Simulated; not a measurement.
`CC(C)[SiH3]` + `FB[SeH]` → `C[Se]BF` + `CC[SiH3]`  (substitution at a C–C bond)

Computed with an electronic-structure code on PBE0-D4/def2-TZVP structures; ΔE is electronic, products minus reactants. CCSD(T)/CBS is the MP2 limit (def2-TZVPP, def2-QZVPP) plus CCSD(T) − MP2 in def2-TZVPP, frozen cores. Functionals use def2-TZVPP. B3LYP here is the variant with VWN-RPA as its local correlation; programs differ in this. HSE06 is defined as in plane-wave codes. For Se outer-core shells are correlated without core-valence functions, which leaves a few kJ/mol of doubt a bond. Scalar relativity is left out up to krypton. Each species was taken in one conformer, which may not be the lowest.

| level | ΔE (kJ/mol) | difference from CCSD(T)/CBS |
| --- | --- | --- |
| BLYP-D4 | -4.1 | -4.2 |
| PBE0-D4 | -0.9 | -1.0 |
| HSE06-D4 | -1.3 | -1.4 |
| PBE-QIDH | -0.8 | -0.9 |
| revPBE | -9.1 | -9.2 |
| BLYP | -9.1 | -9.2 |
| PBE0 | -3.1 | -3.2 |
| B3LYP | -6.0 | -6.1 |
| BHLYP | -2.6 | -2.7 |
| CAM-B3LYP | -1.2 | -1.3 |
| RPA@PBE/def2-TZVPP | 0.0 | -0.1 |
| CCSD(T)/def2-SVP | 16.1 | 16.0 |
| HF/def2-TZVPP | -1.7 | -1.8 |
| HF/def2-QZVPP | -1.7 | -1.8 |
| MP2/def2-QZVPP | -1.2 | -1.3 |
| HF/CBS(def2) | -1.7 | -1.8 |
| CCSD(T)/CBS | 0.1 | 0 |

Largest T1 diagnostic among the species: 0.012.

The D4 term adds +3.7 kJ/mol with B3LYP and +2.2 kJ/mol with PBE0; it sums over pairs of atoms, weighted by their polarisabilities, and B3LYP, whose exchange is more repulsive, gets the larger term. At CCSD(T), def2-SVP lies +16.0 kJ/mol from the extrapolated value and def2-TZVPP −0.2 kJ/mol.

CCSD(T)/CBS has its own doubt, a few kJ/mol and more with outer-core shells, so smaller differences from it don't rank the levels.

Wall times of runs on species here (5 to 14 atoms): BLYP-D4/def2-TZVPP single point (4 runs), 1.3 to 2 s each; PBE0-D4/def2-TZVPP single point (4 runs), 1.6 to 2.8 s each; CCSD(T)/def2-SVP single point (4 runs), 1.6 to 4.5 s each; PBE0-D4/def2-TZVP relaxation (4 runs), 13 to 22 s each; CCSD(T)/def2-TZVPP single point (4 runs), 20 s to 1.7 min each; PBE0-D4/def2-TZVP vibrational analysis (4 runs), 41 s to 2.5 min each. They ran on 2 to 4 threads of AMD EPYC 7B13 (where recorded). Some hosts were shared, so the times are rough. The program was a development build.
